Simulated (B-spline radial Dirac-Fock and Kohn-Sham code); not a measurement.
## Kohn-Sham estimates against Dirac-Fock for the levels of Am⁷³⁺

System: the Am⁷³⁺ ion, configuration [Ar] 3d4.

The density-functional columns are spherical, spin-unpolarised Dirac-Kohn-Sham results without Breit or QED terms: −ε is minus the orbital energy of the initial state and ΔSCF the difference of two total energies. The reference in the last column comes from Dirac-Fock (average of configuration) total-energy differences with a finite nucleus, the Breit interaction including its frequency dependence, and self-energy and vacuum-polarisation corrections. All numbers are from a radial finite-basis atomic code, in eV; a selection of levels is shown. For the 1s level of heavy atoms much of the gap between ΔSCF and the reference is the Breit and QED part, -825.1 eV here; for other levels the error of the functional can be larger.

```
level    LDA −ε  LDA ΔSCF  Dirac-Fock
   1s  130882.5  131753.6    130925.3
   2s   29373.8   29583.3     29586.2
2p1/2   28639.6   28901.8     28772.7
2p3/2   24099.8   24309.9     24276.5
   3s   11191.8   11278.2     11304.2
3p1/2   10891.6   10984.3     10962.7
3p3/2    9720.8    9802.9      9801.1
   3d    9151.9    9246.1      9237.3
```

Values without a named source are computed, but for edge energies of neutral atoms, which are taken from tables.
